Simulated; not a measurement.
`NB1B[SiH2]1` + H–F → `FB1B[SiH2]1` + NH₃ at 600 K and 1 bar (ligand exchange at a B–N bond).

Gas-phase electronic energies from the program, PBE0-D4/def2-TZVP geometries. CCSD(T)/CBS is the MP2 limit (def2-TZVPP, def2-QZVPP) plus CCSD(T) − MP2 in def2-TZVPP, frozen cores. This one scheme is used for every species. One conformer a species, not always the lowest.

```tsv
species	CCSD(T)/CBS energy (Eh)	H − E (kJ/mol)	S (J/(mol·K))
`NB1B[SiH2]1`	-396.33626	208.6	403.2
H–F	-100.39570	42.3	194.0
`FB1B[SiH2]1`	-440.23019	137.6	376.6
NH₃	-56.50880	112.4	219.5
```

H − E and S are ideal-gas, rigid-rotor, harmonic terms from PBE0-D4/def2-TZVP, for one conformer and one mirror image of each species. 1 Eh = 2625.50 kJ/mol, R = 8.31446 J/(mol·K).

By hand: ΔE, ΔH, ΔS and ΔG.

ΔE = (-440.23019) + (-56.50880) − (-396.33626) − (-100.39570) = -0.00703 Eh = -18.5 kJ/mol. Δ(H − E) = 137.6 + 112.4 − 208.6 − 42.3 = -0.9, so ΔH = -19.4 kJ/mol. ΔS = 376.6 + 219.5 − 403.2 − 194.0 = -1.1 J/(mol·K). ΔG = -19.4 − 600 × (-1.1)/1000 = -18.7 kJ/mol.

By hand: the equilibrium constant, and the temperature at which ΔG would vanish if ΔH and ΔS stayed fixed.

log₁₀ K = −ΔG/(RT ln 10) = 1.6. ΔG = 0 at ΔH/ΔS = 17636 K, far beyond where these terms or the molecules hold.

The number of gas molecules stays the same, so ΔS is small and ΔH decides. A doubt of 5 kJ/mol in ΔE shifts log₁₀ K by 0.4 here. Other conformers and mirror images would add mixing entropy, several J/(mol·K) or more a flexible species. These are equilibria of isolated gas molecules and say nothing of rates. Largest T1 diagnostic: 0.016 (customary marks: 0.02 for closed shells, 0.045 for open ones).

Wall-clock times of runs on species here (2 to 9 atoms): PBE0-D4/def2-TZVPP single point (4 runs), 0.15 to 2.8 s each; PBE0-D4/def2-TZVP relaxation (4 runs), 0.76 to 30 s each; CCSD(T)/def2-TZVPP single point (4 runs), 0.25 to 44 s each; PBE0-D4/def2-TZVP vibrational analysis (4 runs), 1.2 to 89 s each. They ran on 2 threads of various AMD EPYC and Arm Neoverse processors (where recorded). Some hosts were shared, and the program was a development build.
